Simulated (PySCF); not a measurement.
Geometries of 3 isomers of C5H5F3, from PBE0-D3(BJ)/def2-SVP geometry optimisation, gas phase in PySCF. One conformer each, no zero-point energy, no frequencies.

Task: Which is lowest in electronic energy at this level?
A.
```xyz
13
angstrom
C      2.606    0.423    0.924
C      1.341    0.135    0.271
C      0.281   -0.100   -0.266
C     -0.992   -0.380   -0.908
C     -2.186   -0.155   -0.003
F     -3.317   -0.424   -0.664
F     -2.256    1.108    0.418
F     -2.149   -0.941    1.072
H      2.475    0.498    2.014
H      3.029    1.375    0.569
H      3.344   -0.370    0.727
H     -1.137    0.258   -1.795
H     -1.042   -1.425   -1.253
```
B.
```xyz
13
angstrom
F      2.224    0.712   -1.687
C      2.186    0.270   -0.449
F      3.383    0.157    0.072
C      1.049   -0.027    0.180
F      1.121   -0.473    1.440
C     -0.301    0.100   -0.382
C     -1.374   -0.868    0.043
C     -1.431    0.552    0.506
H     -0.311    0.439   -1.420
H     -2.080   -1.204   -0.720
H     -1.097   -1.628    0.778
H     -2.176    1.223    0.071
H     -1.192    0.752    1.554
```
C.
```xyz
13
angstrom
F      1.305    1.721    0.841
C      1.282    0.383    0.809
F      2.509   -0.024    0.472
F      1.051   -0.048    2.056
C      0.246   -0.112   -0.126
C     -0.430    0.586   -1.257
C     -1.214    0.106   -0.082
C     -0.672   -1.281    0.014
H     -0.517    0.065   -2.221
H     -0.267    1.666   -1.328
H     -1.789    0.678    0.644
H     -0.782   -1.966   -0.838
H     -0.709   -1.757    0.998
```

Result: A. That is `CC#CCC(F)(F)F`, 3.6 kcal/mol below the next.

```tsv
SMILES	atoms numbered as above	E (Eh)	relative (kcal/mol)	relative (kJ/mol)	dipole (D)
CC#CCC(F)(F)F	[CH3:1][C:2]#[C:3][CH2:4][C:5]([F:6])([F:7])[F:8]	-492.14987	0.0	0.0	2.33
FC(F)(F)[C@]12C[C@H]1C2	[F:1][C:2]([F:3])([F:4])[C@:5]12[CH2:6][C@H:7]1[CH2:8]2	-492.14412	3.6	15.1	1.99
FC(F)=C(F)C1CC1	[F:1][C:2]([F:3])=[C:4]([F:5])[CH:6]1[CH2:7][CH2:8]1	-492.12788	13.8	57.7	1.87
```

As drawn, the lowest has a C≡C bond, which the highest lacks; the highest has a three-membered ring and a C=C bond outside aromatic rings, which the lowest lacks.

Timing: 3 timed runs behind this (PBE0-D3(BJ)/def2-SVP geometry optimisation; inputs of 13 atoms) needed 37 s to 2.7 min of wall time each, on one thread (processor not recorded).
